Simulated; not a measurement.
Spin states of [ZnF]+ ([F][Zn+]). Each multiplicity (1, 3) was relaxed separately, from its own r2SCANh/def2-TZVP geometry; that of the singlet:

```xyz
2

Zn    -0.4073    -0.4056    -0.6316
F      0.4073     0.4056     0.6316
```

Charge 1. Energies are electronic, without zero-point terms. Only these multiplicities were tried. The multiplicity alone is fixed; the spatial state is the one that the search reached.

Results with frozen-core CCSD(T)/def2-TZVP (restricted for the singlet, unrestricted otherwise):

| state | ΔE (kcal/mol) | <S²> of the reference | point group | bonding | Hessian |
|---|---|---|---|---|---|
| singlet | 0.0 | 0.00 | C∞v | same bonds | minimum |
| triplet | 63.1 | 2.00 | C∞v | unit of Zn + F held by a long Zn···F bond of 2.60 Å (total charge +1) | minimum |

- singlet: Bonds (Å): Zn1–F2 1.717.
- triplet: Shortest distance (Å): Zn1···F2 2.60.

Frozen core orbitals: 6, fewer than the noble-gas cores hold.
triplet: Which piece holds the charge and spin is not read from the run.
